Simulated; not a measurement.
Effect of the nuclear size on the bohrium ion Bh+, [Rn] 5f14 6d4 7s2. Method: Dirac Kohn-Sham, relativistic LDA (MacDonald-Vosko exchange, VWN5 correlation), spin-unpolarised, spherical densities, finite nucleus; open shells are shared between the two j in proportion to 2j + 1; Fermi nuclear charge, rms radius 5.97 fm; computed with a radial shooting solver on a logarithmic mesh with Libxc functionals. The rms radius is varied about that value; shifts are against it.

rms radius (fm)  total energy shift (eV)  density at nucleus (e/bohr^3)  1s1/2 shift (meV)  2s1/2 shift (meV)  6s1/2 shift (meV)  6p1/2 shift (meV)  7s1/2 shift (meV)  6d5/2 shift (meV)  7p1/2 (empty) shift (meV)
5.0355                              -465                      2.526e+07            -169000             -33700               -142              -9.32              -15.0               7.22                       1.56
5.6209                              -176                      2.308e+07             -64000             -12800              -53.8              -3.56              -5.70               2.74                      0.591
5.9733                                 0                      2.196e+07              0.000              0.000              0.000              0.000              0.000              0.000                      0.000
6.2182                               124                      2.125e+07              44900               8970               37.7               2.51               3.99              -1.92                     -0.413
6.7857                               414                      1.978e+07             150000              30000                126               8.44               13.3              -6.43                      -1.38

Slopes of the eigenvalues against <r^2> in GHz/fm^2, as finite differences over the two radii next to the reference (eigenvalue slopes, not the field-shift constants of lines): 1s1/2 3720000, 2s1/2 744000, 6s1/2 3130, 6p1/2 207, 7s1/2 331, 6d5/2 -159, 7p1/2 (empty) -34.3.

Run times: 5 timed runs behind this took 0.3 s of wall time each, on one thread (processor not recorded).
